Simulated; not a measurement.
Th XIV, 77 electrons, occupied as [Kr] 4d10 4f14 5s2 5p5 5d10 (not the ground configuration).

Method: scalar-relativistic Kohn-Sham, BLYP, spin-polarised, spherical densities, finite nucleus; open shells are filled with parallel spins first (spin-orbit coupling, left out, can overturn this in heavy ions); Fermi nuclear charge, rms radius 5.7848 fm; computed with a radial shooting solver on a logarithmic mesh with Libxc functionals.

Energy parts (eV):
| part | energy |
|---|---|
| total | -717979.84 |
| kinetic | 836129.83 |
| electron-nucleus | -1794216.87 |
| Hartree | 252280.36 |
| exchange-correlation | -12173.16 |

Orbitals (lengths in bohr, moments of r in powers of bohr):
orbital  occ.  eigenvalue (eV)  <1/r>
1s up       1        -110128.3  117.9
1s down     1        -110128.1  117.9
2s up       1        -20591.39  27.78
2s down     1        -20591.26  27.78
2p up       3        -17278.95  23.49
2p down     3        -17278.75  23.49
3s up       1        -5313.087  10.26
3s down     1        -5312.927  10.26
3p up       3        -4387.592  9.046
3p down     3        -4387.415  9.046
3d up       5        -3554.304  8.415
3d down     5        -3554.130  8.415
4s up       1        -1485.869  4.473
4s down     1        -1485.595  4.472
4p up       3        -1182.799  3.958
4p down     3        -1182.520  3.958
4d up       5        -867.6231  3.576
4d down     5        -867.3134  3.577
4f up       7        -530.2885  3.231
4f down     7        -529.9443  3.232
5s up       1        -478.0405  2.020
5s down     1        -476.8252  2.021
5p up       3        -383.4245  1.763
5p down     2        -382.2128  1.762
5d up       5        -279.6065  1.496
5d down     5        -278.5469  1.493

The highest occupied level is 5d down at -278.55 eV. The electron density at the nucleus is 5.729e+06 e/bohr^3 (large components only). Summed over all electrons, <r^2> = 18.56 bohr^2, which gives a Langevin (diamagnetic) susceptibility term of -14.7 x 10^-6 cm^3/mol. The density falls to 0.001 e/bohr^3 at r = 2.10 bohr. The spin density at the nucleus is -6.621 e/bohr^3 (1s -7.462, 2s 2.225, 3s 2.934, 4s 2.424, 5s -6.741).

Time and hardware: the calculation behind this took 0.36 s (wall time) on one thread (processor not recorded).
